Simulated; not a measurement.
A geometry optimisation was started from the structure below. C2H7AlO (intended: SMILES CC[O][AlH2]), positions of C2 and O3 exchanged.

```xyz
11

C     -1.5155     0.9488    -0.0635
C      0.6932     0.2456    -0.6282
O     -0.3827    -0.0212     0.2362
Al     2.0874    -0.9279    -0.2792
H     -1.8520     0.8273    -1.1150
H     -2.3719     0.7473     0.6142
H     -1.1721     1.9938     0.0911
H     -0.7649    -1.0569     0.0851
H     -0.0803     0.1178     1.2996
H      3.1990    -0.5458     0.8016
H      2.1598    -2.3288    -1.0419
```
Charge 0, spin multiplicity 1.

Task: Where does a relaxation with PBE0/def2-TZVP, restricted take it?

Result: After 34 energy evaluations the energy has fallen by 193.2 kcal/mol and it rearranges. Against the start: No longer counted as bonds: O3–H9 (1.11 → 2.09 Å). Newly counted as bonds: C2–H9 (2.08 → 1.08 Å). The end point (C1): minimum.

Final geometry:
```xyz
11

C     -1.4707     0.6965    -0.2636
C      0.7657     0.2827     0.7946
O     -0.6737    -0.1924     0.5514
Al     1.8922    -0.8160    -0.1566
H     -0.9538     0.8723    -1.2070
H     -2.4501     0.2356    -0.4022
H     -1.5558     1.6243     0.2953
H     -0.5026    -1.0248     0.0469
H      0.6813     1.0612     1.5415
H      3.4595    -0.9266    -0.3267
H      0.8080    -1.8129    -0.8737
```

Another start of this set ends 111.1 kcal/mol lower at this level (the intended structure, SMILES CC[O][AlH2]; C1). Bonds are judged by distance (1.2 times the sum of covalent radii, 1.32 for bridging hydrogen, 1.5 where pieces are held stiffly; atoms across a flat four-ring of two O, N, S or halogen bridges, and doubly bridged s-block atoms, are not joined).

The first relaxation and Hessian took roughly 7 core-minutes.
